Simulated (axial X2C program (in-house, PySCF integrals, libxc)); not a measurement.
## Photoelectron levels of AtS⁻ by EOM-IP-CCSD

Computed with an in-house all-electron X2C program for linear molecules (integrals from PySCF): two-component X2C with atomic mean-field Coulomb and Gaunt terms, Gaussian nuclei, basis At dyall-acv3z, S dyall-av3z with contracted cores.

R = 2.530 Å (near the PBE0 minimum at charge -1 of the determinant lowest at the starting distance; the state shown can have its own minimum elsewhere).

Hartree–Fock spinors of AtS⁻ (one of each Kramers pair; a window near the gap, which can cut inner shells):

```
  ω  occupied  ε (eV)                    character
1/2       yes  -17.01  66% S s, 14% At s, 11% At p
1/2       yes   -7.85    77% At p, 16% S p, 3% S d
3/2       yes   -5.02            48% At p, 48% S p
1/2       yes   -4.99    50% At p, 44% S p, 2% S s
1/2       yes   -3.48   74% S p, 15% At p, 6% At d
3/2       yes   -2.75   44% S p, 43% At p, 7% At d
1/2        no    3.98   81% At p, 12% S p, 3% At d
1/2        no    4.57                     95% At p
3/2        no    4.66                     98% At p
1/2        no    4.80    66% At s, 25% S p, 4% S s
1/2        no    5.80  46% S p, 22% At p, 18% At s
1/2        no    6.27                      95% S p
```

Vertical detachment energies of AtS⁻ to the states of AtS:

```json
{"Ω of AtS": "3/2", "vertical detachment energy (eV)": "2.384", "above lowest (cm⁻¹)": "0", "ionised spinor": "63% S pπ, 24% At pπ, 7% At dπ", "one-hole weight": "0.93"}
{"Ω of AtS": "1/2", "vertical detachment energy (eV)": "2.777", "above lowest (cm⁻¹)": "3167", "ionised spinor": "81% S pπ, 6% At pπ, 6% At dπ", "one-hole weight": "0.92"}
{"Ω of AtS": "3/2", "vertical detachment energy (eV)": "4.531", "above lowest (cm⁻¹)": "17313", "ionised spinor": "69% At pπ, 27% S pπ", "one-hole weight": "0.92"}
{"Ω of AtS": "1/2", "vertical detachment energy (eV)": "5.039", "above lowest (cm⁻¹)": "21409", "ionised spinor": "34% At pπ, 29% S pσ, 24% At pσ", "one-hole weight": "0.94"}
{"Ω of AtS": "1/2", "vertical detachment energy (eV)": "7.433", "above lowest (cm⁻¹)": "40717", "ionised spinor": "51% At pπ, 26% At pσ, 12% S pσ", "one-hole weight": "0.90"}
```

Problem. How far does the lowest EOM-IP-CCSD energy lie from the Koopmans value −ε of the highest filled spinor?

Solution. 2.384 eV against 2.75 eV, a shift of -0.37 eV: relaxation of the final state lowers the energy and the loss of correlation raises it.

Problem. Take the first Ω = 1/2 and Ω = 3/2 rows of π character: how far apart are they, and which lies lower?

Solution. E(3/2) − E(1/2) = 0 − 3167 = -3167 cm⁻¹ at EOM-IP-CCSD: inverted, Ω = 3/2 lower. Splittings at this level can be off by ten to twenty per cent.

This point took 9.9 s on 1 thread of Arm Neoverse V1 (shared host).

Reference electrons by ω block (each with its −ω partner): 1/2: 30, 3/2: 15, 5/2: 5, 7/2: 1. 14 electrons of AtS⁻ correlated (inner shells frozen), 92 natural virtual spinors (a truncated set); levels can be off by some tenths of an eV. Roots sought by Ω: (1/2: 4, 3/2: 3, 5/2: 1); rows need 60 % one-particle weight and stop where some Ω has no more roots. Missing are any skipped roots, higher Ω and states of a further excitation; these come out far too high here and may in truth be low or lowest. T1 of the reference 0.011 (Lee–Taylor). Number of frozen shells: At 5 s, 4 p, 3 d, 1 f; S 2 s, 1 p.
